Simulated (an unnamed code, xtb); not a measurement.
One start, two levels: CH6Cl2Si2 (intended: SMILES [SiH3]C[SiH](Cl)Cl), torsions set: Si1-C2-Si3-Cl4 = 60 deg, H6-Si1-C2-Si3 = 180 deg.

```xyz
11

Si     0.8931    -0.6759     1.1509
C      0.2980    -0.4534    -0.6074
Si    -1.0720     0.8190    -0.6853
Cl    -0.3899     2.6700     0.0211
Cl    -1.7663     1.0244    -2.6517
H      1.9667    -1.6800     1.1761
H     -0.2195    -1.1331     1.9967
H      1.4100     0.6011     1.6647
H     -0.0818    -1.4228    -0.9900
H      1.1450    -0.1172    -1.2398
H     -2.1834     0.3678     0.1648
```
Charge 0, spin multiplicity 1.

With GFN2-xTB (xtb 6.7.1) the first stationary point (minimum) lies 3.56 kcal/mol below the start; the intended bonds are there; point group C1.

Q: What does PBE0/def2-TZVP, restricted as run in the unnamed code give from the same start?

A: The same connectivity: the first stationary point (minimum) lies 2.26 kcal/mol below the start; the intended bonds are there; point group C1.
Distances (Å): Si1–C2 1.882, Si1–H6 1.486, Si1–H7 1.487, Si1–H8 1.484, C2–Si3 1.846, C2–H9 1.096, C2–H10 1.095, Si3–Cl4 2.049, Si3–Cl5 2.051, Si3–H11 1.477; angles (°): C2–Si1–H6 109.6, C2–Si1–H7 110.0, C2–Si1–H8 110.4, H6–Si1–H7 108.6, H6–Si1–H8 109.1, H7–Si1–H8 109.1, Si1–C2–Si3 115.6, Si1–C2–H9 108.7, Si1–C2–H10 109.1, Si3–C2–H9 107.1, Si3–C2–H10 108.9, H9–C2–H10 107.2, C2–Si3–Cl4 110.1, C2–Si3–Cl5 110.5 (the first ones only).  Bonds are judged by distance (1.2 times the sum of covalent radii, 1.32 for bridging hydrogen, 1.5 where pieces are held stiffly; atoms across a flat four-ring of two O, N, S or halogen bridges, and doubly bridged s-block atoms, are not joined).
